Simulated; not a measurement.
C2+, 4 electrons, occupied as [He] 2s2 (the NIST ground configuration). All-electron calculation, scalar-relativistic Kohn-Sham, OLYP, spin-unpolarised, spherical densities, finite nucleus; Fermi nuclear charge, rms radius 2.4702 fm. Program: a radial shooting solver on a logarithmic mesh with Libxc functionals.

Local quantities along the radius. ELF = 1/(1 + alpha^2) is the electron localisation function; alpha = (tau - tau_W)/tau_unif compares the Pauli kinetic energy density with that of the uniform gas. tau is taken from the large components.

```
   r/bohr * ELF (the largest magnitude, 1, reaches the edge; | marks zero)
  0.01692 |                                                      *
  0.02083 |                                                      *
  0.02545 |                                                      *
  0.03108 |                                                      *
  0.03796 |                                                      *
  0.04674 |                                                      *
  0.05709 |                                                      *
  0.06973 |                                                      *
  0.08517 |                                                      *
    0.104 |                                                      *
   0.1281 |                                                      *
   0.1564 |                                                      *
   0.1911 |                                                      *
   0.2334 |                                                      *
   0.2873 |                                                      *
   0.3509 |                                                 *
   0.4286 |                    *
   0.5236 |  *
   0.6446 | *
   0.7873 |            *
   0.9616 |                                                 *
    1.175 |                                                      *
    1.446 |                                                      *
    1.766 |                                                      *
    2.157 |                                                      *
    2.635 |                                                      *
    3.244 |                                                      *
    3.963 |                                                      *
     4.84 |                                                      *
```

On this mesh the ELF has minima near r = 0.58 bohr, which separate the shells.

Timing: the run behind this took 0.05 s of wall time on one thread (processor not recorded).
